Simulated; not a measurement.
A set of 12 reactions (ligand exchange), with CCSD(T)/CBS values in kJ/mol:

```csv
reaction,ΔE
`O[SiH2]N[Si](O)(O)O` + H₂S → `O[SiH2]S` + `N[Si](O)(O)O`,13.2
`O[SiH]([SiH3])O[SiH3]` + `O[BH][AlH2]` → `[AlH2][BH]O[SiH3]` + `O[SiH](O)[SiH3]`,20.5
`CO[SiH2][SeH]` + `C[SeH]` → `CO[SiH2][Se]C` + H₂Se,-6.2
`NC([SiH3])N[SiH3]` + `NB[SeH]` → `[SiH3]NB[SeH]` + `NCN[SiH3]`,-71.5
`C[SiH](F)C#N` + H–F → `N#C[SiH](F)F` + CH₄,-135.2
`O[SiH](F)F` + `[NH2][GeH2][OH]` → `[OH][GeH2][NH][SiH](O)F` + H–F,57.5
`[F][W]([F])(=[S])([Cl])[Cl]` + CH₃OH → `C[O][W]([F])(=[S])([Cl])[Cl]` + H–F,-9.7
`[SiH3]OBS` + `BN` → `BN[SiH3]` + `OBS`,45.7
`F[SiH](F)N[SiH](Cl)Cl` + `C=C=N` → `C=C=N[SiH](F)F` + `N[SiH](Cl)Cl`,4.0
`O[SiH](Cl)[SiH2]F` + H–F → `O[SiH](F)[SiH2]F` + HCl,-38.0
`[F][GeH2][CH2][GeH3]` + HI → `[F][GeH2][I]` + `[CH3][GeH3]`,-81.5
`O/C(F)=N/[SiH3]` + `OB(F)F` → `FB(F)O[SiH3]` + `N=C(O)F`,-37.6
```

Computed with an electronic-structure code on PBE0-D4/def2-TZVP structures; ΔE is electronic, products minus reactants. CBS: MP2 limit from def2 TZ/QZ plus the TZ coupled-cluster correction, frozen cores. This one scheme is used for every species. DFT in def2-TZVPP. B3LYP here is the variant with VWN-RPA as its local correlation; programs differ in this. def2 core potentials past Kr. For Ge, I, Se, W outer-core shells are correlated without core-valence functions, which leaves a few kJ/mol of doubt a bond. Scalar relativity is left out up to krypton. One conformer a species, not always the lowest.

(1) Give the mean, mean absolute and largest difference (level minus CCSD(T)/CBS, kJ/mol) for: PBE0-D4, ωB97X-V, ωB97M-V, r2SCAN, PBE0, B3LYP, HF/def2-TZVPP, CCSD(T)/def2-TZVPP, HF/def2-QZVPP, MP2/def2-QZVPP, SCS-MP2/def2-QZVPP, HF/CBS(def2), MP2/CBS(def2), CCSD/CBS(def2). (Estimate.)

The largest T1 diagnostic in the set is 0.021, for `C[O][W]([F])(=[S])([Cl])[Cl]` (customary mark 0.02).

CCSD(T)/CBS is a level of theory with its own doubt, and the functionals carry their triple-zeta basis error, so these figures describe this set and don't rank the functionals.

Results:

(1) The calculation gave: 
| level | mean | mean absolute | largest |
| --- | --- | --- | --- |
| PBE0-D4 | 1.3 | 5.0 | 8.8 |
| ωB97X-V | 1.0 | 3.1 | 15.4 |
| ωB97M-V | 1.2 | 2.9 | 14.3 |
| r2SCAN | 0.3 | 5.5 | 16.2 |
| PBE0 | 0.7 | 6.3 | 14.7 |
| B3LYP | -0.9 | 8.6 | 20.2 |
| HF/def2-TZVPP | -2.6 | 14.0 | 27.5 |
| CCSD(T)/def2-TZVPP | 0.1 | 1.6 | 4.8 |
| HF/def2-QZVPP | -2.6 | 15.0 | 29.8 |
| MP2/def2-QZVPP | -1.5 | 2.5 | -10.0 |
| SCS-MP2/def2-QZVPP | -1.4 | 2.9 | -6.9 |
| HF/CBS(def2) | -2.7 | 15.1 | 30.1 |
| MP2/CBS(def2) | -1.5 | 3.1 | -10.4 |
| CCSD/CBS(def2) | -0.1 | 2.0 | 4.7 |

Wall times of runs on species here (2 to 15 atoms): PBE0-D4/def2-TZVPP single point (45 runs), 0.15 to 16 s each on 2 to 4 threads, plus one NVIDIA H100 GPU for 6 of the runs; wB97M-V/def2-TZVPP single point (45 runs), 0.55 to 26 s each on 2 to 4 threads, plus one NVIDIA H100 GPU for 6 of the runs; CCSD(T)/def2-QZVPP single point (13 runs), 0.75 s to 2.7 min each on 2 to 4 threads, plus one NVIDIA H100 GPU for 3 of the runs; PBE0-D4/def2-TZVP vibrational analysis (37 runs), 1.2 s to 3.3 min each on 2 to 4 threads, plus one NVIDIA H100 GPU for 3 of the runs. They ran on various AMD EPYC, Arm Neoverse and Intel Xeon processors (where recorded). Some hosts and some GPUs were shared, so the times are rough. The program was a development build.
